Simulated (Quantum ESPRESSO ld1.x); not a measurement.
Values are calculated unless marked as measured or tabulated.
The actinium ion Ac2+, 87 electrons, occupied as [Rn] 7s1. Code: ld1.x of Quantum ESPRESSO 7.5. Model: non-relativistic Kohn-Sham, LDA (Slater exchange, Perdew-Zunger correlation), spin-polarised, spherical densities, point nucleus; open shells are filled with parallel spins first; relativity is left out, which matters for an element this heavy.

Unscreened Slater integrals over Kohn-Sham orbitals (eV). They are taken over the spin-up orbitals.

F0(7s,7s): 6.1028
F0(7s,6p): 7.3847
G1(7s,6p): 0.63375
F0(7s,6s): 7.4999
G0(7s,6s): 0.38070
F0(7s,5d): 7.9387
G2(7s,5d): 0.27684
F0(6p,6p): 12.260
F2(6p,6p): 6.7284
F0(6p,6s): 12.916
G1(6p,6s): 8.8501
F0(6p,5d): 15.007
F2(6p,5d): 4.8357
G1(6p,5d): 1.3299
G3(6p,5d): 1.3090
F0(6s,6s): 13.728
F0(6s,5d): 16.492
G2(6s,5d): 1.9557
F0(5d,5d): 25.713
F2(5d,5d): 13.658
F4(5d,5d): 9.2920

Timing: the run behind this took 1.6 s (wall time) on one thread (processor not recorded).
